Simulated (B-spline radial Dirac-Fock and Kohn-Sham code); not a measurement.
**1s emission of Db³⁺**

System: the Db³⁺ ion in the configuration [Rn] 5f14 6d2 (predicted ground configuration).

These are calculated numbers from a radial B-spline solver; the model is independent-particle radiative and Coulomb Auger rates from relativistic LDA hole-state orbitals, with Dirac-Fock energies.

```
line  multipole  energy (eV)  rate (s⁻¹)  share (%)
K-L1         M1     128839.7    7.57e+14      0.325
K-L2         E1     129858.2    7.18e+16       30.9
K-L3         E1     137333.9    1.07e+17       45.9
K-M1         M1     152268.7    2.45e+14      0.105
K-M2         E1     152737.4    1.24e+16       5.32
K-M3         E1     154531.0    2.54e+16       10.9
K-M4         E2     155244.3    5.84e+14      0.251
K-M5         E2     155571.2    6.08e+14      0.261
K-N1         M1     158369.2    7.50e+13     0.0323
K-N2         E1     158590.4    3.19e+15       1.37
K-N3         E1     159091.6    7.02e+15       3.02
K-N4         E2     159434.9    1.89e+14     0.0811
K-N5         E2     159521.1    1.98e+14     0.0853
K-O2         E1     160246.9    8.66e+14      0.372
K-O3         E1     160379.9    1.90e+15      0.815
K-O4         E2     160520.3    4.67e+13     0.0201
K-O5         E2     160540.0    4.85e+13     0.0209
K-P2         E1     160670.4    1.63e+14     0.0700
K-P3         E1     160694.6    3.17e+14      0.136
```

The listed lines hold 100.0 % of the radiative rate. The radiative width is 153 eV in the length form and 157 eV in the velocity form; the two differ because the transition energies are not eigenvalue differences of the potential that gave the orbitals. Kα2/Kα1 is 0.673 and Kβ/Kα is 0.298.
